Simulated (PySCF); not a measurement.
C₂H₉AlO₂, singlet, geometry from GFN2-xTB (such geometries of metal compounds can be far from the true shape); TPSS/6-31G in PySCF.

Starting point, a job that works:

Here is a job for PySCF.
```python
from pyscf import gto, scf, dft

mol = gto.Mole()
mol.atom = '''
    Al   -0.69386615    0.68673956    0.75396072
    H    -0.10625638    0.33796241    2.15248280
    H    -2.13102819    0.18587813    0.42762060
    O    -0.19140499    2.08897003    0.04049712
    H     0.02022885    2.95183984   -0.28401528
    C     1.16108399   -0.58331283   -1.31153516
    O     0.25313495   -0.65848512   -0.23908883
    C    -0.01774288   -1.96861864    0.19440464
    H     0.77224232   -1.11093576   -2.18822891
    H     1.27841191    0.47305516   -1.54240533
    H     2.12992990   -1.00895739   -1.03164229
    H     0.89378340   -2.45853715    0.54896113
    H    -0.46558734   -2.56064194   -0.60905933
    H    -0.72535083   -1.86956799    1.01631411
'''
mol.basis = '6-31g'
mol.verbose = 4
mol.build()

mf = dft.RKS(mol)
mf.xc = 'tpss'
mf.kernel()
```

It converges to -474.48152 Eh.

Edit:
```diff
 mf = dft.RKS(mol)
-mf.xc = 'tpss'
+mf.xc = 'tpss,'
 mf.kernel()
```

What does the program do after this edit?

A comma was put behind the name, which keeps the exchange part alone. The run ends without an error, but with the wrong result: -472.80064 Eh against -474.48152 Eh for the correct input (1054.8 kcal/mol). Signs: functional in use tpss, in place of tpss.

Edit:
```diff
 mf = dft.RKS(mol)
-mf.xc = 'tpss'
+mf.xc = 'tpss,lyp'
 mf.kernel()
```

What happens when this is run?

The correlation part of another functional was typed. The run ends without an error, but with the wrong result: -474.54752 Eh against -474.48152 Eh for the correct input (-41.41 kcal/mol). Signs: functional in use tpss,lyp in place of tpss.
